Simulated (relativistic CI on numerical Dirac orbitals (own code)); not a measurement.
**Rf16+: sensitivity of the levels to the model**

Base calculation: Dirac-Coulomb-Breit CI, KLI orbitals optimised for each configuration, QED by a radiative potential, unscaled Slater integrals.

CI space (outside the closed core [Kr] 4d10 4f14 5p6 5d10): 5s²5f⁸6s², 5s²5f¹⁰, 5s²5f⁹6s, 5s²5f⁷6s²7s, 5s²5f⁹7s, 5s²5f⁶6s²7s², 5s²5f⁸7s², 5s5f¹⁰6s. The list is cut by size and lacks configurations that can hold low levels.

Variants: (1) QED terms removed. Shifts of the energy above 5s²5f⁸6s² ⁷F6, in cm⁻¹, for the lowest level and the first level of each name with at least 55 % of one term (blank where a level changes its place among those of its configuration and J or its character, or is not in the variant):

```csv
Level,Base,Δ(1)
5s²5f⁸6s² ⁷F6,0.0,0.0
5s²5f⁸6s² ⁷F5,14400.5,-81.2
5s²5f⁸6s² ⁷F3,19864.9,-81.0
5s²5f⁸6s² ⁷F1,25195.3,-98.6
5s²5f⁸6s² ⁵G2,51370.4,-75.2
5s²5f⁸6s² ³O12,75705.8,-137.3
```

At this charge energies of transitions that change n are usually good to better than 1 %, and those within a shell (Δn = 0) to a few per cent. Terms inside the open d or f shell come out 10 to 20 % too wide with unscaled integrals.

Ionisation energy from the two ground configurations alone: base 320.682 eV; QED terms removed 320.615 eV.

LS names give the leading component of a level, which can be under half, so a name can repeat, a term be missing and a line seem to break the LS rules.

Time and hardware: of two timed runs behind this, the shorter took 1.6 s of wall time and the longer 1.9 s, on one thread (processor not recorded).
